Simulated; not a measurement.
`OB[SiH2][AlH2]` + `N#CO` → `N#COBO` + `[AlH2][SiH3]`  (cleavage of the B–Si bond)

Program: an electronic-structure code. Geometries: PBE0-D4/def2-TZVP. ΔE: electronic, gas phase. CCSD(T)/CBS adds triple-zeta CCSD(T) − MP2 to the extrapolated MP2 energy (def2 sets, frozen cores). This one scheme is used for every species. Functionals use def2-TZVPP. B3LYP here is the variant with VWN-RPA as its local correlation; programs differ in this. HSE06 is defined as in plane-wave codes. One conformer a species, not always the lowest.

```csv
level,ΔE (kJ/mol),difference from CCSD(T)/CBS
LDA (SPW92),-134.5,7.9
PBE-D4,-125.9,16.5
r2SCAN-D4,-140.4,2.0
B97M-V,-141.8,0.6
PBE0-D4,-133.1,9.3
B3LYP-D4,-144.5,-2.1
r2SCANh-D4,-141.9,0.5
HSE06-D4,-132.9,9.5
BHLYP-D4,-153.5,-11.1
CAM-B3LYP-D4,-151.6,-9.2
ωB97X-V,-142.8,-0.4
ωB97M-V,-145.4,-3.0
B2PLYP,-148.5,-6.1
PBE-QIDH,-142.6,-0.2
PBE,-127.4,15.0
revPBE,-125.0,17.4
BLYP,-141.7,0.7
r2SCAN,-140.8,1.6
PBE0,-134.5,7.9
B3LYP,-147.0,-4.6
r2SCANh,-142.4,0.0
r2SCAN0,-144.6,-2.2
HSE06,-134.4,8.0
BHLYP,-156.6,-14.2
CAM-B3LYP,-153.2,-10.8
RPA@PBE/def2-TZVPP,-142.0,0.4
HF/def2-SVP,-172.0,-29.6
MP2/def2-SVP,-157.9,-15.5
CCSD/def2-SVP,-154.8,-12.4
CCSD(T)/def2-SVP,-152.9,-10.5
HF/def2-TZVPP,-168.5,-26.1
MP2/def2-TZVPP,-147.9,-5.5
CCSD/def2-TZVPP,-146.9,-4.5
CCSD(T)/def2-TZVPP,-143.5,-1.1
HF/def2-QZVPP,-169.7,-27.3
MP2/def2-QZVPP,-147.7,-5.3
SCS-MP2/def2-QZVPP,-150.5,-8.1
HF/CBS(def2),-169.9,-27.5
MP2/CBS(def2),-146.7,-4.3
CCSD/CBS(def2),-145.7,-3.3
CCSD(T)/CBS,-142.4,0
```

Largest T1 diagnostic among the species: 0.015.

From r2SCAN to r2SCAN0 (25 % exact exchange), in def2-TZVPP and without D4, ΔE moves by −3.8 kJ/mol. Leaving LDA and LC-ωPBE aside and taking each functional with its dispersion term where it has one, the values, not all of them listed here, spread over 28.7 kJ/mol, from BHLYP-D4 to revPBE-D4. LDA lies −7.2 kJ/mol from PBE without D4.

CCSD(T)/CBS has its own doubt, a few kJ/mol and more with outer-core shells, so smaller differences from it don't rank the levels.

Wall times of runs on species here (4 to 10 atoms): revPBE-D4/def2-TZVPP single point (4 runs), 1 to 1.9 s each; BHLYP-D4/def2-TZVPP single point (4 runs), 1.6 to 2.4 s each; r2SCANh-D4/def2-TZVPP single point (4 runs), 1.7 to 4.2 s each; B97M-V/def2-TZVPP single point (4 runs), 4.3 to 8 s each; MP2/def2-QZVPP single point (2 runs), 9 to 16 s each; PBE0-D4/def2-TZVP vibrational analysis (4 runs), 22 to 87 s each. They ran on 2 threads of various AMD EPYC and Arm Neoverse processors (where recorded). Some hosts were shared, and the program was a development build.
